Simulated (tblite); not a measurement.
Parent: `[CH3:1][CH2:2][CH2:3][N:4]([NH:5][CH3:6])[SiH:7]([CH3:8])[CH3:9]` with C1–C2–C3–N4 -65°, C2–C3–N4–N5 -73°, C3–N4–N5–C6 118°, C3–N4–Si7–C8 17°, C6H18N2Si.

Structures optimised with GFN2-xTB, isolated species. One conformer each, not checked by frequencies here.

```csv
coordinate of the parent,value
C1–C2,1.522 Å
C2–C3,1.532 Å
C3–N4,1.446 Å
N4–N5,1.416 Å
N5–C6,1.450 Å
N4–Si7,1.728 Å
Si7–C8,1.895 Å
Si7–C9,1.911 Å
C1–C2–C3,112.2°
C2–C3–N4,113.7°
C3–N4–N5,111.3°
C3–N4–Si7,126.4°
N5–N4–Si7,122.3°
N4–N5–C6,114.5°
N4–Si7–C8,109.5°
N4–Si7–C9,116.3°
C8–Si7–C9,107.2°
```

Task: How does the shared frame change in `[CH3:1][NH:2][NH:3][SiH:4]([CH3:5])[CH3:6]` with C1–N2–N3–Si4 -65°, N2–N3–Si4–C5 -49°, C3H12N2Si? Atoms pair as N4 = N3, N5 = N2, C6 = C1, Si7 = Si4, C8 = C6, C9 = C5 (parent first).

Result: 
| parent | relative | value in the relative | change |
| --- | --- | --- | --- |
| N4–N5 | N3–N2 | 1.417 Å | +0.001 |
| N5–C6 | N2–C1 | 1.453 Å | +0.003 |
| N4–Si7 | N3–Si4 | 1.731 Å | +0.003 |
| Si7–C8 | Si4–C6 | 1.893 Å | -0.002 |
| Si7–C9 | Si4–C5 | 1.901 Å | -0.010 |
| N5–N4–Si7 | N2–N3–Si4 | 125.3° | +3.0 |
| N4–N5–C6 | N3–N2–C1 | 113.6° | -0.9 |
| N4–Si7–C8 | N3–Si4–C6 | 105.1° | -4.4 |
| N4–Si7–C9 | N3–Si4–C5 | 105.9° | -10.4 |
| C8–Si7–C9 | C6–Si4–C5 | 112.6° | +5.4 |

Of the parent's bonds, Si7–C9 changes most (-0.010 Å). Point group C1 → C1.

Task: How does the shared frame change in `[CH3:1][CH2:2][CH2:3][N:4]([NH:5][CH3:6])[CH:7]([CH3:8])[CH3:9]` with C1–C2–C3–N4 -178°, C2–C3–N4–N5 -68°, C3–N4–N5–C6 142°, C3–N4–C7–C8 49°, C7H18N2? Atoms pair as C1 = C1, C2 = C2, C3 = C3, N4 = N4, N5 = N5, C6 = C6 (parent first).

Result: 
```
  parent  relative  value in the relative  change
   C1–C2     C1–C2                1.523 Å  +0.001
   C2–C3     C2–C3                1.527 Å  -0.005
   C3–N4     C3–N4                1.453 Å  +0.007
   N4–N5     N4–N5                1.413 Å  -0.003
   N5–C6     N5–C6                1.447 Å  -0.003
C1–C2–C3  C1–C2–C3                 111.7°    -0.5
C2–C3–N4  C2–C3–N4                 109.9°    -3.8
C3–N4–N5  C3–N4–N5                 109.5°    -1.8
N4–N5–C6  N4–N5–C6                 112.5°    -2.0
```

Of the parent's bonds, C3–N4 changes most (+0.007 Å). Bonds of the relative outside the shared frame: N4–C7 1.462, C7–C8 1.535, C7–C9 1.528 Å. Point group C1 → C1.

Task: How does the shared frame change in `[CH3:1][CH2:2][CH2:3][N:4]([SiH3:5])[NH:6][CH3:7]` with C1–C2–C3–N4 -173°, C2–C3–N4–Si5 81°, C3–N4–N6–C7 107°, C4H14N2Si? Atoms pair as C1 = C1, C2 = C2, C3 = C3, N4 = N4, N5 = N6, C6 = C7, Si7 = Si5 (parent first).

Result: 
| parent | relative | value in the relative | change |
| --- | --- | --- | --- |
| C1–C2 | C1–C2 | 1.523 Å | +0.001 |
| C2–C3 | C2–C3 | 1.531 Å | -0.001 |
| C3–N4 | C3–N4 | 1.445 Å | -0.001 |
| N4–N5 | N4–N6 | 1.416 Å | 0.000 |
| N5–C6 | N6–C7 | 1.452 Å | +0.002 |
| N4–Si7 | N4–Si5 | 1.723 Å | -0.005 |
| C1–C2–C3 | C1–C2–C3 | 111.5° | -0.7 |
| C2–C3–N4 | C2–C3–N4 | 114.5° | +0.8 |
| C3–N4–N5 | C3–N4–N6 | 112.4° | +1.1 |
| C3–N4–Si7 | C3–N4–Si5 | 122.6° | -3.8 |
| N5–N4–Si7 | N6–N4–Si5 | 122.8° | +0.5 |
| N4–N5–C6 | N4–N6–C7 | 114.9° | +0.4 |

Of the parent's bonds, N4–Si7 changes most (-0.005 Å). Point group C1 → C1.

Task: How does the shared frame change in `[CH2:1]=[CH:2][CH2:3][N:4]([CH2:5][CH2:6][CH3:7])[NH:8][CH3:9]` with C1–C2–C3–N4 -127°, C2–C3–N4–C5 -169°, C3–N4–C5–C6 173°, N4–C5–C6–C7 180°, C3–N4–N8–C9 -93°, C7H16N2? Atoms pair as C1 = C7, C2 = C6, C3 = C5, N4 = N4, N5 = N8, C6 = C9 (parent first).

Result: 
| parent | relative | value in the relative | change |
| --- | --- | --- | --- |
| C1–C2 | C7–C6 | 1.523 Å | +0.001 |
| C2–C3 | C6–C5 | 1.525 Å | -0.007 |
| C3–N4 | C5–N4 | 1.457 Å | +0.011 |
| N4–N5 | N4–N8 | 1.415 Å | -0.001 |
| N5–C6 | N8–C9 | 1.446 Å | -0.004 |
| C1–C2–C3 | C7–C6–C5 | 111.5° | -0.7 |
| C2–C3–N4 | C6–C5–N4 | 110.6° | -3.1 |
| C3–N4–N5 | C5–N4–N8 | 108.9° | -2.4 |
| N4–N5–C6 | N4–N8–C9 | 113.3° | -1.2 |

Of the parent's bonds, C3–N4 changes most (+0.011 Å). Bonds of the relative outside the shared frame: C1=C2 1.321, C2–C3 1.496, C3–N4 1.460 Å. Point group C1 → C1.

These are computed values.

Time and hardware: of two of the runs behind this (GFN2-xTB geometry optimisation; inputs of 21 to 25 atoms), the shorter needed 0.87 s of wall time and the longer 1.5 s, on one thread of Arm Neoverse V1 or Intel Xeon 6975P-C. The hosts were shared, so the times are rough.
